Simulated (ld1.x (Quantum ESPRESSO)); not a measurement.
## uranium: excitation energies, all-electron against TM

```
Element                 : uranium
Generator               : ld1.x (Quantum ESPRESSO) 7.5
Type                    : norm-conserving Troullier–Martins (Kleinman–Bylander form)
Functional              : PBE
Relativity              : non-relativistic
Frozen core             : [Xe] 4f14 5d10 6s2
Valence charge          : 12
Reference configuration : 5f2 6p6 6d2 7s2 7p0
Partial waves           : 7s (bound): rc 3.45 bohr; 6p (bound): rc 3.00 bohr; 5f (bound): rc 1.10 bohr; 6d (bound): rc 2.25 bohr
Local potential         : the d channel
Core correction         : Bessel-smoothed model core inside 0.80 bohr
```

Energies are relative to the spin-unpolarised reference configuration 5f2 6p6 6d2 7s2 7p0; without spin polarisation the order of configurations can differ from experiment. Not all tests gave a result: 3 of 7 tests not solved or not reliable. Left out of the table: 5f3 6p6 6d1 7s2 7p0 (solver errors, printed error -875 eV); 5f3 6p6 6d1 7s0 7p0 (solver errors, printed error -443 meV); 5f4 6p6 6d0 7s1 7p0 (solver errors, printed error -949 eV).

| valence configuration | charge | ΔE all-electron (eV) | error AE − PS (meV) |
| --- | --- | --- | --- |
| 5f3 6p6 6d1 7s1 7p0 | +1 | -1.901 | -349 |
| 5f3 6p6 6d1 7s1.5 7p0 | +0.5 | -5.255 | -363 |
| 5f2 6p6 6d1 7s2 7p0 | +1 | 8.116 | -47 |

Problem. What are ΔE and the potential's error for 5f3 6p6 6d0 7s0 7p0?

Solution. ΔE = 27.478 eV all-electron; the error (AE − PS) is -492 meV.

Levels in the configuration 5f3 6p6 6d1 7s1.5 7p0:

```csv
level,all-electron (eV),pseudo (eV)
5f,-12.486,-11.426
6p,-24.928,-24.316
6d,-6.284,-6.083
7s,-5.583,-5.501
```

Note: ghost state, extra bound levels that the all-electron valence spectrum of the same l lacks: s at -11.5 eV. A true bound ghost makes a file unfit for plane-wave use.

Run time: the run behind this needed 2.3 s on one thread (processor not recorded).
